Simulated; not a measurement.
Geometry (Å), basis def2-TZVPD:
```xyz
3

Sn     0.00064    -0.00096    -0.03369
H      1.47232     0.01216     0.87089
H     -1.50438     0.03604     0.81356
```

Output of a run of the program:

```
Functional definition: r2SCAN
integrals: 0.01 GiB planned
506 factors; their error is unknown
mean field: 0.21 GiB planned
mean field evaluation 1: about -5863.4614 eV, gradient 8.2e0 eV
mean field evaluation 2: about -5863.6009 eV, gradient 8.0e0 eV
mean field evaluation 4: about -5863.9317 eV, gradient 2.8e-1 eV
mean field evaluation 8: about -5863.9287 eV, gradient 6.4e-2 eV
mean field -5863.92876593 eV, -215.4954074342 hartree, gradient 7.0e-5 eV, S^2 2.004007; 0 other end points of the search recorded, 0 dependent functions left out
the calculation of the forces begins
reference -5863.92878414 eV, -215.4954081033 hartree; 13, 11 occupied and 61, 63 virtual orbitals, 506 factors
Total energy: -5863.92878414 eV, -215.4954081033 hartree
Atom 0 at     0.000641    -0.000964    -0.033689 Å, force    -0.003117     0.004686     0.163768 eV/Å
Atom 1 at     1.472324     0.012160     0.870893 Å, force    -0.123810    -0.001337    -0.084298 eV/Å
Atom 2 at    -1.504379     0.036041     0.813563 Å, force     0.126927    -0.003349    -0.079469 eV/Å
Dipole moment:     0.001124    -0.001690    -0.059051 e Å
```

### Question
Write an input that produces this run.

### Answer
Several could match; the one computed here: 
Input:
```yaml
crystal:
  periodic: [false, false, false]
  atoms:
    - {symbol: Sn, position_ang: [0.00064110, -0.00096402, -0.03368912]}
    - {symbol: H, position_ang: [1.47232377, 0.01216007, 0.87089296]}
    - {symbol: H, position_ang: [-1.50437896, 0.03604111, 0.81356294]}
basis:
  gaussian:
    orbitals: def2-TZVPD
hamiltonian:
  xc: {name: r2SCAN}
magnetization: {spin_polarized: true, initial_magnetization: 2}
output: {forces: true}
```

This is an excited triplet: at this geometry the singlet lies 0.70 eV lower at CCSD(T)/CBS(def2-TZVPPD,def2-QZVPPD).
